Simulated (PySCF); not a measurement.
As4, triplet, at the geometry of the source list (a higher spin typed on purpose: for a closed-shell molecule this is an excited state). Base run: DF-TPSS/cc-pVDZ (PySCF).

PySCF was given this input:
```python
from pyscf import gto, scf, dft

mol = gto.M(
    atom='''
As   -0.982900    0.090400   -1.077400
As    0.665900    1.290500    0.161300
As    0.991200   -1.021800   -0.329400
As   -0.674200   -0.359100    1.245600
''',
    basis='cc-pvdz',
    charge=0,
    spin=2,
    verbose=4,
)

mf = dft.UKS(mol)
mf.xc = 'tpss'
mf = mf.density_fit(auxbasis='def2-universal-jkfit')
mf.kernel()
```

The base run was repeated with changes; each row names its change, and settings that it needs were set with it.

| change | ΔE vs base (eV) | <S^2> | SCF cycles | outcome |
|---|---|---|---|---|
| base | 0.00 | 2.010 | 28 | converged |
| reference = restricted open-shell | - | - | 50 | not converged |
| charge = 0; multiplicity = 7; reference = restricted open-shell | - | - | 50 | not converged |
| charge = 0; multiplicity = 7 | ___ | ___ | 26 | converged |
| charge = -1; multiplicity = 2 | -3.20 | 0.754 | 20 | converged |
| charge = 1; multiplicity = 4 | 8.87 | 3.759 | 18 | converged |
| charge = 0; multiplicity = 1 | ___ | ___ | 8 | converged |
| charge = 2; multiplicity = 3 | 19.27 | 2.003 | 9 | converged |
| charge = 1; multiplicity = 2 | 4.72 | 0.752 | 18 | converged |
| charge = 0; multiplicity = 5 | 3.95 | 6.014 | 30 | converged |

Q: Complete the blanks.

A: 
- charge = 0; multiplicity = 7, ΔE vs base (eV): 8.30
- charge = 0; multiplicity = 7, <S^2>: 12.012
- charge = 0; multiplicity = 1, ΔE vs base (eV): -4.21
- charge = 0; multiplicity = 1, <S^2>: 0.000

Open shells are given as the SCF converged; they aren't shown to be the lowest states, and a large step between rows can be another state.

All states are at the same geometry, so the differences are vertical. Another spin state of an ion may lie lower. Anions depend strongly on diffuse functions, and one that lies above the neutral species isn't bound at this level. A row whose <S^2> is well above S(S+1) is a mixture of spin states.
